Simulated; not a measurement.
Consider the redistribution: `B[SiH](F)CC` + `[F][Ga]([F])[SeH]` → `B[SiH](F)[SeH]` + `C[CH2][Ga]([F])[F]`.

Isolated molecules relaxed with PBE0-D4/def2-TZVP; ΔE leaves out vibrations. CCSD(T)/CBS is the MP2 limit (def2-TZVPP, def2-QZVPP) plus CCSD(T) − MP2 in def2-TZVPP, frozen cores. Functionals use def2-TZVPP. B3LYP here is the variant with VWN-RPA as its local correlation; programs differ in this. For Ga, Se outer-core shells are correlated without core-valence functions, which leaves a few kJ/mol of doubt a bond. Scalar relativity is left out up to krypton. Each species was taken in one conformer, which may not be the lowest. Close contacts that the SMILES don't draw, and that count in the energies: Se···B 2.25 Å in `B[SiH](F)[SeH]`.

| level | ΔE (kJ/mol) | difference from CCSD(T)/CBS |
| --- | --- | --- |
| PBE-D4 | -16.4 | -26.4 |
| r2SCAN-D4 | 0.3 | -9.7 |
| PBE0-D4 | -1.5 | -11.5 |
| B3LYP-D4 | 14.4 | 4.4 |
| ωB97X-V | 18.6 | 8.6 |
| ωB97M-V | 9.7 | -0.3 |
| B2PLYP | 16.2 | 6.2 |
| PBE | -14.9 | -24.9 |
| r2SCAN | 0.3 | -9.7 |
| PBE0 | -0.3 | -10.3 |
| B3LYP | 17.5 | 7.5 |
| HF/def2-TZVPP | 80.5 | 70.5 |
| MP2/def2-TZVPP | 4.7 | -5.3 |
| SCS-MP2/def2-TZVPP | 18.9 | 8.9 |
| CCSD/def2-TZVPP | 24.9 | 14.9 |
| CCSD(T)/def2-TZVPP | 14.8 | 4.8 |
| HF/def2-QZVPP | 81.3 | 71.3 |
| MP2/def2-QZVPP | 2.2 | -7.8 |
| SCS-MP2/def2-QZVPP | 17.2 | 7.2 |
| HF/CBS(def2) | 81.4 | 71.4 |
| MP2/CBS(def2) | -0.1 | -10.1 |
| CCSD/CBS(def2) | 20.1 | 10.1 |
| CCSD(T)/CBS | 10.0 | 0 |

Largest T1 diagnostic among the species: 0.013.

From PBE to PBE0 (25 % exact exchange), in def2-TZVPP and without D4, ΔE moves by +14.6 kJ/mol. In def2-TZVPP, CCSD(T) changes the Hartree–Fock value by −65.7 kJ/mol (the triples alone add −10.2 kJ/mol) and MP2 changes it by −75.8 kJ/mol. The D4 term adds −3.0 kJ/mol with B3LYP and −1.2 kJ/mol with PBE0; it sums over pairs of atoms, weighted by their polarisabilities, and B3LYP, whose exchange is more repulsive, gets the larger term.

CCSD(T)/CBS has its own doubt, a few kJ/mol and more with outer-core shells, so smaller differences from it don't rank the levels.

Wall times of runs on species here (5 to 13 atoms): PBE-D4/def2-TZVPP single point (4 runs), 2.3 to 2.6 s each on 2 to 4 threads; B3LYP-D4/def2-TZVPP single point (4 runs), 4 to 4.7 s each on 2 to 4 threads; wB97X-V/def2-TZVPP single point (4 runs), 7.5 to 9 s each on 2 to 4 threads; CCSD(T)/def2-QZVPP single point, 12 s on one NVIDIA H100 GPU, with 2 threads; PBE0-D4/def2-TZVP relaxation (4 runs), 27 to 52 s each on 2 to 4 threads; PBE0-D4/def2-TZVP vibrational analysis (2 runs), 2.5 to 2.6 min each on 2 to 4 threads. They ran on various AMD EPYC and Arm Neoverse processors. The hosts and some GPUs were shared, so the times are rough. The program was a development build.
